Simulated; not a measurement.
C2H3NSi, SMILES `[C-]#[N+][Si]C` (lower singlet) (charge 0, multiplicity 1). This singlet lies 1.53 eV below the relaxed triplet at the level frozen-core CCSD(T)/cc-pVTZ // B3LYP-D3(BJ)/def2-TZVP.

Cartesian coordinates (Å):
SMILES: [C-]#[N+][Si]C
```xyz
7

C      2.7235     0.5322     0.0544
N      1.7248    -0.0698     0.2113
Si     0.3945    -1.1976     0.5269
C     -1.0066    -0.0101     0.0813
H     -0.9592     0.8809     0.7174
H     -1.9874    -0.4739     0.1915
H     -0.8897     0.3384    -0.9509
```
Charge 0, spin multiplicity 1.

The restricted HF start is unstable towards unrestricted orbitals.

### Question
Give the natural occupations of the active orbitals, the CASSCF energy and the corrected energy for frozen-core fic-MRCISD+Q@CASSCF(6e,6o)/cc-pVTZ // B3LYP-D3(BJ)/def2-TZVP.

### Answer

| Quantity | Result |
|---|---|
| natural occupations | 1.98, 1.96, 1.95, 0.05, 0.04, 0.02 |
| CASSCF energy | -420.9857 Ha |
| corrected energy | -421.5216 Ha |
| weight of the reference | 0.868 |
